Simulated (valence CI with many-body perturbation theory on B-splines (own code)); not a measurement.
# Level structure of Rn LXXX

Computed by valence CI with perturbative core correlation (CI+MBPT): five valence electrons over a frozen Dirac-Fock core [He], radial functions for each j: 9 s, 9 p, 8 d, 6 f, 3 g, 1 h, with the one-electron correlation potential Σ1 (screened to all orders), the two-electron term Σ2, the three-electron term Σ3, Breit, model QED; selected single and double excitations, second order for the rest (own B-spline code, finite nucleus).

No measured spectrum was set against this ion. As an estimate, large intervals hold to a few tenths of a per cent, small ones and those within an open d or f shell to about a per cent. Among the levels kept, up to 1200 cm⁻¹ of a level comes from second order outside the variational space, and about a tenth of that is noise between levels of different J, which matters for small intervals.

Levels 1 to 45 of 76, with energies above the lowest level, (2s^2 2p1/2^2 2p3/2) J=3/2. "Leading %" is the weight of the configuration and term that name the level; weights of strongly mixed levels are sums over their largest components and can fall short. In the jj column 3d3/2^4 stands for four electrons in 3d with j = 3/2. Lifetimes count E1, E2, E3, M1 and M2 decay at the calculated energies, and are blank where another channel may lead or the interval is too uncertain; long ones can be off by a factor of two.

| No. | Configuration | Term | J | E (eV) | Leading % | Lifetime | Leading jj |
| --- | --- | --- | --- | --- | --- | --- | --- |
| 1 | 2s2 2p3 | 2P° | 3/2 | 0 | 49 |  | 2s^2 2p1/2^2 2p3/2 (100 %) |
| 2 | 2s2 2p3 | 4S° | 3/2 | 2833 | 56 | 4.92 ps | 2s^2 2p1/2 2p3/2^2 (100 %) |
| 3 | 2s2 2p3 | 2D° | 5/2 | 2856 | 100 | 27.9 ps | 2s^2 2p1/2 2p3/2^2 (100 %) |
| 4 | 2s2 2p3 | 2P° | 1/2 | 2924 | 100 | 9.14 ps | 2s^2 2p1/2 2p3/2^2 (100 %) |
| 5 | 2s 2p4 | 4P | 5/2 | 3277 | 69 | 73.3 fs | 2s 2p1/2^2 2p3/2^2 (100 %) |
| 6 | 2s 2p4 | 2S | 1/2 | 3409 | 66 | 21.2 fs | 2s 2p1/2^2 2p3/2^2 (100 %) |
| 7 | 2s 2p4 | 2P | 3/2 | 3411 | 53 | 11.1 fs | 2s 2p1/2^2 2p3/2^2 (100 %) |
| 8 | 2s2 2p3 | 2P° | 3/2 | 5767 | 51 | 1.55 ps | 2s^2 2p3/2^3 (99 %) |
| 9 | 2s 2p4 | 4P | 3/2 | 6147 | 86 | 22.6 fs | 2s 2p1/2 2p3/2^3 (100 %) |
| 10 | 2s 2p4 | 2D | 5/2 | 6191 | 69 | 22.8 fs | 2s 2p1/2 2p3/2^3 (100 %) |
| 11 | 2s 2p4 | 2P | 1/2 | 6278 | 66 | 9.25 fs | 2s 2p1/2 2p3/2^3 (100 %) |
| 12 | 2s 2p4 | 2D | 3/2 | 6283 | 56 | 9.35 fs | 2s 2p1/2 2p3/2^3 (100 %) |
| 13 | 2p5 | 2P° | 3/2 | 6773 | 99 | 7.59 fs | 2p1/2^2 2p3/2^3 (99 %) |
| 14 | 2s 2p4 | 4P | 1/2 | 9137 | 42 | 10.9 fs | 2s 2p3/2^4 (100 %) |
| 15 | 2p5 | 2P° | 1/2 | 9645 | 100 | 5.64 fs | 2p1/2 2p3/2^4 (100 %) |
| 16 | 2s2 2p2 3s | 4P | 1/2 | 11864 | 45 | 2.02 fs | 2s^2 2p1/2^2 3s (100 %) |
| 17 | 2s2 2p2 3p | 2P° | 1/2 | 11999 | 47 | 138 fs | 2s^2 2p1/2^2 3p1/2 (100 %) |
| 18 | 2s2 2p2 3p | 2P° | 3/2 | 12852 | 36 | 92.1 fs | 2s^2 2p1/2^2 3p3/2 (100 %) |
| 19 | 2s2 2p2 3d | 2D | 3/2 | 12959 | 43 | 2.06 fs | 2s^2 2p1/2^2 3d3/2 (100 %) |
| 20 | 2s2 2p2 3d | 2D | 5/2 | 13176 | 37 | 364 as | 2s^2 2p1/2^2 3d5/2 (100 %) |
| 21 | 2s2 2p2 3s | 4P | 3/2 | 14723 | 88 | 3.27 fs | 2s^2 2p1/2 2p3/2 3s (100 %) |
| 22 | 2s2 2p2 3s | 2P | 1/2 | 14735 | 67 | 1.47 fs | 2s^2 2p1/2 2p3/2 3s (100 %) |
| 23 | 2s2 2p2 3s | 2D | 5/2 | 14742 | 66 | 2.91 fs | 2s^2 2p1/2 2p3/2 3s (100 %) |
| 24 | 2s2 2p2 3s | 2D | 3/2 | 14750 | 64 | 1.56 fs | 2s^2 2p1/2 2p3/2 3s (100 %) |
| 25 | 2s2 2p2 3p | 4P° | 1/2 | 14855 | 49 | 220 fs | 2s^2 2p1/2 2p3/2 3p1/2 (100 %) |
| 26 | 2s2 2p2 3p | 4D° | 3/2 | 14861 | 54 | 185 fs | 2s^2 2p1/2 2p3/2 3p1/2 (100 %) |
| 27 | 2s2 2p2 3p | 2F° | 5/2 | 14873 | 51 | 147 fs | 2s^2 2p1/2 2p3/2 3p1/2 (100 %) |
| 28 | 2s2 2p2 3p | 2P° | 3/2 | 14931 | 43 | 100 fs | 2s^2 2p1/2 2p3/2 3p1/2 (99 %) |
| 29 | 2s 2p3 3s | 4P° | 5/2 | 15117 | 49 | 3.98 fs | 2s 2p1/2^2 2p3/2 3s (100 %) |
| 30 | 2s 2p3 3s | 2P° | 3/2 | 15154 | 36 | 1.71 fs | 2s 2p1/2^2 2p3/2 3s (99 %) |
| 31 | 2s 2p3 3s | 2P° | 1/2 | 15236 | 43 | 1.55 fs | 2s 2p1/2^2 2p3/2 3s (100 %) |
| 32 | 2s 2p3 3s | 2P° | 3/2 | 15249 | 39 | 3.24 fs | 2s 2p1/2^2 2p3/2 3s (100 %) |
| 33 | 2s 2p3 3p | 2D | 5/2 | 15264 | 27 | 1.01 fs | 2s 2p1/2^2 2p3/2 3p1/2 (100 %) |
| 34 | 2s 2p3 3p | 4P | 3/2 | 15264 | 30 | 2.58 fs | 2s 2p1/2^2 2p3/2 3p1/2 (100 %) |
| 35 | 2s 2p3 3p | 2P | 1/2 | 15371 | 37 | 946 as | 2s 2p1/2^2 2p3/2 3p1/2 (100 %) |
| 36 | 2s 2p3 3p | 2D | 3/2 | 15372 | 36 | 1.44 fs | 2s 2p1/2^2 2p3/2 3p1/2 (100 %) |
| 37 | 2s2 2p2 3p | 4D° | 5/2 | 15696 | 52 | 86.7 fs | 2s^2 2p1/2 2p3/2 3p3/2 (100 %) |
| 38 | 2s2 2p2 3p | 2P° | 1/2 | 15701 | 37 | 74.5 fs | 2s^2 2p1/2 2p3/2 3p3/2 (100 %) |
| 39 | 2s2 2p2 3p | 2D° | 3/2 | 15706 | 53 | 74.8 fs | 2s^2 2p1/2 2p3/2 3p3/2 (100 %) |
| 40 | 2s2 2p2 3p | 2F° | 7/2 | 15712 | 66 | 76.2 fs | 2s^2 2p1/2 2p3/2 3p3/2 (100 %) |
| 41 | 2s2 2p2 3p | 4S° | 3/2 | 15739 | 34 | 97.8 fs | 2s^2 2p1/2 2p3/2 3p3/2 (100 %) |
| 42 | 2s2 2p2 3p | 2D° | 5/2 | 15748 | 67 | 78.2 fs | 2s^2 2p1/2 2p3/2 3p3/2 (100 %) |
| 43 | 2s2 2p2 3p | 2P° | 1/2 | 15778 | 87 | 54.5 fs | 2s^2 2p1/2 2p3/2 3p3/2 (100 %) |
| 44 | 2s2 2p2 3d | 4F | 3/2 | 15821 | 43 | 994 as | 2s^2 2p1/2 2p3/2 3d3/2 (100 %) |
| 45 | 2s2 2p2 3d | 4F | 5/2 | 15822 | 52 | 2.80 fs | 2s^2 2p1/2 2p3/2 3d3/2 (100 %) |

The ionisation energy to 2s2 2p2 3P_0 of the next ion comes out as 22997 eV (NIST: 22990 ± 140 eV (theoretical)). All 76 levels together are meant to be complete up to 16464 eV.

Timing: the run behind this took 2.5 min of wall time on one thread of Arm Neoverse V2. The host was shared with other jobs, which can slow a run.
